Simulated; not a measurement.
Reactions of `C=[N][AlH][SH]`.

Calculated with an electronic-structure code (gas phase, PBE0-D4/def2-TZVP geometries, no zero-point term in ΔE). CCSD(T)/CBS adds triple-zeta CCSD(T) − MP2 to the extrapolated MP2 energy (def2 sets, frozen cores). This one scheme is used for every species, atoms too. DFT in def2-TZVPP. Open shells (•) are unrestricted, without spin–orbit coupling. Spin–orbit coupling would lower the free atoms: a little for Al, C, S. Bonds to Br are less sure, by a few kJ/mol each and by 10 to 20 or more in all where they break to atoms, as the def2 sets lack core-valence functions. Scalar relativity is left out up to krypton. One conformer a species, not always the lowest.

```
                                                  reaction  ωB97M-V (kJ/mol)
`C=[N][AlH][SH]` + `[SiH3]Br` → `C=[N][AlH][SiH2]Br` + H₂S               107
          `C=[N][AlH][SH]` + NH₃ → `C=[N][AlH][NH2]` + H₂S                27
              `C=[N][AlH][SH]` → Al• + C• + 4 H• + N• + S•              2761
          `C=[N][AlH][SH]` + H₂O → `[OH][AlH][SH]` + `C=N`               -64
`C=[N][AlH][SH]` + `CCCCCC` → `C=[N][AlH][CH2]C` + `CCCCS`               131
```

Give the CCSD(T)/CBS values in the same order. (Estimate.)

The calculation gave: 104, 29, 2743, -63, 135 kJ/mol.

Largest T1 diagnostic: 0.018, for Al•.

Wall-clock times of runs on species here: PBE0-D4/def2-TZVP vibrational analysis (11 runs), 0.8 s to 4.7 min each. They ran on 2 to 4 threads of various AMD EPYC and Arm Neoverse processors (where recorded). Some shared hosts; development build.
